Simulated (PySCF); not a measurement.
# Ions at one geometry of Yb(NCS)2

PySCF 2.14.0, RKS PBE0, Yb def2-SVP with ECP28, N def2-SVP, C def2-SVP, S def2-SVP; non-relativistic Hamiltonian with scalar-relativistic core potentials where named; density fitting; no spin-orbit coupling; singlets restricted, open shells unrestricted. The geometry is relaxed for charge 0, singlet, vacuum:

```xyz
7

Yb    0.0000    0.0000   -0.5933
N     2.0167    0.0000    0.3002
C     3.1133    0.0000    0.7823
S     4.5743    0.0000    1.4113
N    -2.0167    0.0000    0.3002
C    -3.1133    0.0000    0.7823
S    -4.5743    0.0000    1.4113
```

Energies count from the relaxed state; an electron taken off or put on is at rest in vacuum. Charges and spins are Mulliken's.

```
                     state  energy (eV)  spin squared  charge on Yb1 (e)  spin on Yb1 (e)  dipole about the centre of mass (D)
 charge 0, singlet, vacuum         0.00          0.00               1.20             0.00                                 7.49
charge +1, doublet, vacuum         7.97          0.77               1.43             0.13                                 3.92
```

Q: What does the state charge -1, doublet, vacuum give?

A: energy (eV) -1.47, spin squared 0.75, charge on Yb1 (e) 0.36, spin on Yb1 (e) 1.00, dipole about the centre of mass (D) 1.16.

With an electron taken off (doublet) the charges change, summed by element, by Yb +0.23 e, N +0.09 e, C +0.08 e, S +0.61 e. The vertical ionisation energy is 7.97 eV, against −ε(HOMO) = 6.33 eV of the relaxed state. The level lies 1.6 eV too high, as is usual for semilocal functionals and global hybrids, which keep a self-interaction error.

With an electron put on (doublet) the charges change, summed by element, by Yb -0.85 e, N +0.12 e, C -0.02 e, S -0.24 e. The vertical electron affinity is 1.47 eV, against −ε(LUMO) = 2.56 eV of the relaxed state. The basis has no diffuse functions, which an added electron needs.

Open shells may have lower solutions than those found.

Timing: 4 timed runs behind this (inputs of 7 atoms) took 23 s to 3.3 min of wall time each, on 4 threads of Intel Xeon at 2.5 GHz (Skylake/Cascade Lake). The hosts were shared with other jobs, which can slow a run.
